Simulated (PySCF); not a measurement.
**SMILES ClC1=CC=CC=CC1=O, C$_{7}$H$_{5}$ClO**

Molfile (atoms numbered from 1):
```
C7H5ClO
     RDKit          3D

 14 14  0  0  0  0  0  0  0  0999 V2000
    2.3379    2.8815    0.1792 O   0  0  0  0  0  0  0  0  0  0  0  0
    1.6983    1.8457    0.1412 C   0  0  0  0  0  0  0  0  0  0  0  0
    0.2339    1.8987    0.1474 C   0  0  0  0  0  0  0  0  0  0  0  0
   -0.7274    0.9360    0.1080 C   0  0  0  0  0  0  0  0  0  0  0  0
   -0.5984   -0.4830    0.0478 C   0  0  0  0  0  0  0  0  0  0  0  0
    0.5584   -1.2058    0.0179 C   0  0  0  0  0  0  0  0  0  0  0  0
    1.9038   -0.7373    0.0382 C   0  0  0  0  0  0  0  0  0  0  0  0
    2.4007    0.5340    0.0901 C   0  0  0  0  0  0  0  0  0  0  0  0
    4.1147    0.7041    0.0986 Cl  0  0  0  0  0  0  0  0  0  0  0  0
   -0.1027    2.9390    0.1917 H   0  0  0  0  0  0  0  0  0  0  0  0
   -1.7580    1.3045    0.1250 H   0  0  0  0  0  0  0  0  0  0  0  0
   -1.5345   -1.0474    0.0240 H   0  0  0  0  0  0  0  0  0  0  0  0
    0.4570   -2.2937   -0.0276 H   0  0  0  0  0  0  0  0  0  0  0  0
    2.6669   -1.5196    0.0071 H   0  0  0  0  0  0  0  0  0  0  0  0
  1  2  2  0
  2  3  1  0
  3  4  2  0
  4  5  1  0
  5  6  2  0
  6  7  1  0
  7  8  2  0
  8  9  1  0
  8  2  1  0
  3 10  1  0
  4 11  1  0
  5 12  1  0
  6 13  1  0
  7 14  1  0
M  END
```

Computed with TDDFT CAM-B3LYP/aug-cc-pVDZ excited states, vertical, gas phase (PySCF). Geometry: PBE0-D3(BJ)/def2-SVP.

(1) Give the one- and two-photon strengths of the lowest singlets.

Results:

(1) δ for parallel linear polarisation; σ at the peak of a Lorentzian of half width 0.1 eV, single beam; Ω is circular over linear.
| state | E (eV) | f | photon λ (nm) | δ (au) | σ (GM) | Ω | main |
| --- | --- | --- | --- | --- | --- | --- | --- |
| S1 | 3.83 | 0.125 | 647 | 47.3 | 0.25 | 0.91 | HOMO→LUMO 0.97 |
| S2 | 4.07 | 0.000 | 609 | <0.1 | 0.00 | – | HOMO−1→LUMO+1 0.91 |
| S3 | 4.24 | 0.000 | 585 | <0.1 | 0.00 | – | HOMO−1→LUMO 0.94 |
| S4 | 4.53 | 0.073 | 548 | 263 | 1.98 | 0.53 | HOMO→LUMO+1 0.75, HOMO−2→LUMO 0.22 |
| S5 | 5.67 | 0.408 | 437 | 344 | 4.05 | 0.58 | HOMO−2→LUMO 0.69, HOMO→LUMO+1 0.19 |
| S6 | 5.69 | 0.001 | 436 | 0.76 | 0.01 | 0.72 | HOMO−3→LUMO 0.90 |

Among these, the strongest one-photon state is S5, the strongest two-photon state S5, with a dipole change of 2.1 D (relaxed, norm of the difference vector).

Timing: the PySCF run behind this (14 atoms in its input) needed 1.8 min (wall time) on one thread of AMD EPYC 7R43. The host was shared with other jobs.
